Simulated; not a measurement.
Values are calculated unless marked as measured or tabulated.
Minus the highest occupied eigenvalue as an estimate of the ionisation energy, Th40+ to Th59+. The LB94 potential has the -1/r tail that LDA and GGA lack but no energy functional. Level of theory: Dirac Kohn-Sham, LB94 model potential, spin-unpolarised, spherical densities, finite nucleus; open shells fill j = l - 1/2 first; Fermi nuclear charge, rms radius 5.7848 fm (a radial shooting solver on a logarithmic mesh with Libxc functionals).

species      configuration   HOMO  -e(HOMO) (eV)  <r> (bohr)  IE, NIST (eV)    kind
Th40+        [Kr] 4d10 4f4  4f5/2         1815.2       0.316           1830  theory
Th41+        [Kr] 4d10 4f3  4f5/2         1887.0       0.312           1910  theory
Th42+        [Kr] 4d10 4f2  4f5/2         1959.8       0.309           1980  theory
Th43+        [Kr] 4d10 4f1  4f5/2         2033.6       0.306           2060  theory
Th44+            [Kr] 4d10  4d5/2         2385.1       0.333           2390  theory
Th45+             [Kr] 4d9  4d5/2         2454.2       0.331           2455  theory
Th46+             [Kr] 4d8  4d5/2         2524.0       0.329           2524  theory
Th47+             [Kr] 4d7  4d5/2         2594.3       0.327           2598  theory
Th48+             [Kr] 4d6  4d5/2         2665.3       0.325           2669  theory
Th49+             [Kr] 4d5  4d5/2         2737.0       0.323           2737  theory
Th50+             [Kr] 4d4  4d3/2         2863.2       0.314           2864  theory
Th51+             [Kr] 4d3  4d3/2         2937.6       0.312           2935  theory
Th52+             [Kr] 4d2  4d3/2         3012.6       0.310           3013  theory
Th53+             [Kr] 4d1  4d3/2         3088.3       0.308           3086  theory
Th54+                 [Kr]  4p3/2         3380.5       0.321           3375  theory
Th55+    [Ar] 3d10 4s2 4p5  4p3/2         3454.2       0.319           3445  theory
Th56+    [Ar] 3d10 4s2 4p4  4p3/2         3528.4       0.318           3522  theory
Th57+    [Ar] 3d10 4s2 4p3  4p3/2         3603.2       0.316           3593  theory
Th58+    [Ar] 3d10 4s2 4p2  4p1/2         3965.4       0.291           3943  theory
Th59+    [Ar] 3d10 4s2 4p1  4p1/2         4047.1       0.289           4025  theory

Reference values: NIST Atomic Spectra Database (exp. = measured, semi-emp. = semi-empirical, theory = theoretical value adopted there). Spin polarisation and multiplet splitting are left out.

Beside tabulated values, note that spin-unpolarised runs miss the spin-polarisation part of the exchange energy of open shells.

Cost: 20 timed runs behind this took 0.08 to 0.13 s of wall time each (median 0.1 s), on one thread (processor not recorded).
